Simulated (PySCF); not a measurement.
# Correlation energy of At⁺ (astatine, charge +1)

Starting occupation: [Xe] 4f14 5d10 6s2 6p4, 6p1/2 with m_j = -1/2, +1/2, 6p3/2 with m_j = +1/2, +3/2. All numbers are calculated (PySCF 2.14, X2C-1e with screened-nucleus spin-orbit coupling, Gaussian nucleus, in x2c-TZVPPall-2c with one added diffuse shell each of s, p, d, f type (12s12p10d4f, 126 functions)). Frozen: [Xe] 4f14; 16 electrons correlated; the 42 highest virtual spinors left out.

MP2 pair energies summed by pair of shells (mhartree):

```tsv
pair	energy	share (%)
5d3/2-5d5/2	-120.09	25.9
5d5/2-5d5/2	-88.29	19.0
5d3/2-5d3/2	-37.92	8.2
5d5/2-6s1/2	-34.88	7.5
5d5/2-6p1/2	-27.71	6.0
5d5/2-6p3/2	-24.79	5.3
5d3/2-6s1/2	-22.09	4.8
6p1/2-6p3/2	-21.13	4.5
6p3/2-6s1/2	-18.48	4.0
5d3/2-6p1/2	-18.16	3.9
5d3/2-6p3/2	-14.91	3.2
6p1/2-6s1/2	-14.46	3.1
6p1/2-6p1/2	-8.83	1.9
6p3/2-6p3/2	-6.70	1.4
6s1/2-6s1/2	-6.08	1.3
```

Total MP2 correlation energy: -464.52 mhartree.

The virtual space was cut to 109 spinors, which keep -463.81 of the -464.52 mhartree of MP2 correlation.

| level | correlation energy (mhartree) |
| --- | --- |
| CCSD | -434.02 |
| (T) | -6.47 |
| CCSD(T) | -440.49 |

Diagnostics: T1 = 0.0047, largest double amplitude 0.034.

Cost of the coupled-cluster step: 950 s of wall time on 4 threads of AMD EPYC 7R43 64-Core Processor (shared host), for 16 occupied and 109 virtual spinors.

This basis was not built for core-valence correlation, so the inner-shell part is incomplete.
